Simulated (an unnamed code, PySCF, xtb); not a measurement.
Reaction 2 R1 → P1, each structure at its B3LYP-D3(BJ)/def2-TZVP stationary point, reached from a drawn start (curvature not checked).
P1, F2H2 (SMILES F.F) (charge 0, multiplicity 1):
```xyz
4

F     -0.4738    -0.0342     0.9609
H      0.2875     0.0208     1.4884
H     -0.1137    -0.0082    -0.8075
F      0.3000     0.0216    -1.6419
```
R1, HF (SMILES F) (charge 0, multiplicity 1):
```xyz
2

F      0.00000     0.00000     0.46223
H      0.00000     0.00000    -0.46223
```

P less R. No zero-point or thermal terms. One arrangement of each flexible species, with no search for the lowest. No counterpoise correction.

Cores are frozen in the correlated methods.

The values were computed with the unnamed code with Gaussian orbitals; PySCF for the D3/D4 terms; xtb for the GFN methods. No computed number here is a measurement.

```
level                         reaction energy (kcal/mol)
----------------------------  --------------------------
GFN1-xTB                                           -4.43
PBE/def2-TZVPPD                                    -4.75
PBE-D3(BJ)/def2-TZVPPD                             -4.99
B3LYP-D4/def2-TZVPPD                               -4.73
CAM-B3LYP-D3(BJ)/def2-TZVPPD                       -5.30
CAM-B3LYP-D4/def2-TZVPPD                           -5.31
wB97M-V/def2-TZVPPD                           (withheld)
B2PLYP-D4/def2-TZVPPD                         (withheld)
CCSD/aug-cc-pVQZ                              (withheld)
```

Problem. Fill in the missing entries.

Solution. 
- wB97M-V/def2-TZVPPD, reaction energy (kcal/mol): -4.63
- B2PLYP-D4/def2-TZVPPD, reaction energy (kcal/mol): -4.69
- CCSD/aug-cc-pVQZ, reaction energy (kcal/mol): -4.48
